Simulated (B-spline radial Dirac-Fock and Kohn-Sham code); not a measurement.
# Photoemission from Fm at Cr Kα (5414.7 eV), detector at θ = 45°, φ = 0°

System: the Fm atom, configuration 1s2 2s2 2p6 3s2 3p6 3d10 4s2 4p6 4d10 4f14 5s2 5p6 5d10 5f12 6s2 6p6 7s2. Method: Dirac-Hartree-Slater photoionisation with a Latter tail; cross sections with all multipoles, angular parameters from the dipole term and its interference with E2. Computed with a radial atomic solver. Thresholds are orbital energies of the model. For linearly polarised light dσ/dΩ = σ/(4π) [1 + β P₂(cos θ) + (δ + γ cos²θ) sin θ cos φ], with θ from the polarisation vector and φ the angle between the beam and the projection of the electron momentum on the plane normal to the polarisation. The dipole factor is 1 + βP₂ and the non-dipole term is the rest of the bracket. Open shells are filled statistically over j.

| subshell | threshold (eV) | σ (kb) | β | γ | δ | dipole factor | non-dipole term | dσ/dΩ (kb/sr) |
| --- | --- | --- | --- | --- | --- | --- | --- | --- |
| 3p3/2 | 5392.1 | 57.8 | -0.05 | -0.22 | 0.117 | 0.988 | +0.004 | 4.56 |
| 3d3/2 | 4760.3 | 97.8 | 0.58 | -0.35 | -0.052 | 1.145 | -0.159 | 7.67 |
| 3d5/2 | 4491.5 | 130 | 0.90 | -0.39 | -0.025 | 1.224 | -0.155 | 11.1 |
| 4s | 1925.9 | 4.99 | 1.61 | 0.74 | -0.005 | 1.403 | +0.258 | 0.660 |
| 4p1/2 | 1739.4 | 6.40 | 1.62 | 0.25 | -0.017 | 1.405 | +0.078 | 0.756 |
| 4p3/2 | 1359.2 | 16.5 | 1.58 | -0.01 | 0.002 | 1.395 | -0.004 | 1.82 |
| 4d3/2 | 1061.4 | 17.7 | 1.36 | 0.10 | 0.054 | 1.340 | +0.072 | 1.99 |
| 4d5/2 | 993.5 | 23.6 | 1.37 | 0.21 | 0.046 | 1.343 | +0.106 | 2.72 |
| 4f5/2 | 599.6 | 8.60 | 1.05 | 0.84 | 0.192 | 1.264 | +0.434 | 1.16 |
| 4f7/2 | 580.6 | 10.5 | 1.02 | 0.88 | 0.194 | 1.255 | +0.449 | 1.42 |
| 5s | 445.9 | 1.56 | 1.65 | 0.49 | -0.007 | 1.413 | +0.168 | 0.196 |
| 5p1/2 | 367.9 | 1.86 | 1.71 | 0.10 | -0.018 | 1.427 | +0.021 | 0.215 |
| 5p3/2 | 268.7 | 4.35 | 1.66 | -0.05 | 0.004 | 1.414 | -0.014 | 0.485 |
| 5d3/2 | 153.4 | 3.74 | 1.43 | 0.19 | 0.054 | 1.359 | +0.106 | 0.436 |
| 5d5/2 | 138.6 | 4.90 | 1.41 | 0.30 | 0.046 | 1.351 | +0.140 | 0.582 |
| 5f5/2 | 11.57 | 0.884 | 1.06 | 0.88 | 0.183 | 1.265 | +0.441 | 0.120 |
| 5f7/2 | 9.40 | 1.04 | 1.02 | 0.92 | 0.185 | 1.255 | +0.456 | 0.142 |
| 6s | 64.30 | 0.323 | 1.66 | 0.43 | -0.007 | 1.415 | +0.149 | 0.0403 |
| 6p1/2 | 40.70 | 0.322 | 1.72 | 0.07 | -0.018 | 1.430 | +0.013 | 0.0370 |
| 6p3/2 | 25.15 | 0.626 | 1.67 | -0.05 | 0.004 | 1.418 | -0.014 | 0.0700 |
| 7s | 5.63 | 0.0242 | 1.66 | 0.43 | -0.007 | 1.416 | +0.146 | 0.00300 |
